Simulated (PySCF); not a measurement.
PySCF input:

```python
from pyscf import gto, scf, dft

mol = gto.M(
    atom='''
    Si    0.03858894    1.07081038    0.72376411
    H    -0.40589420    2.33326445    0.05968674
    Si   -0.00464664   -0.97687689   -0.56564405
    H     0.89622569   -0.58553979   -1.66984495
    H    -1.44007183   -1.01126025   -0.91542632
    H     0.47454813   -2.05153326    0.31190368
    ''',
    basis='def2-tzvpd',
    charge=1,
    spin=1,
    verbose=4,
)

mf = dft.UKS(mol, xc='pw6b95').density_fit(auxbasis='def2-universal-jkfit')
mf.grids.level = 3
mf.conv_tol = 1e-9
mf.max_cycle = 100
mf.max_memory = 1500
mf.kernel()
if not mf.converged:
    mf = mf.newton()
    mf.kernel(mf.make_rdm1())
for _ in range(2):
    mo, _, stable, _ = mf.stability(return_status=True)
    if stable:
        break
    mf.kernel(mf.make_rdm1(mo, mf.mo_occ))
mf.analyze()
```

**Question.** Predict the final energy.

**Answer.** -581.54241 Eh (PW6B95/def2-TZVPD).
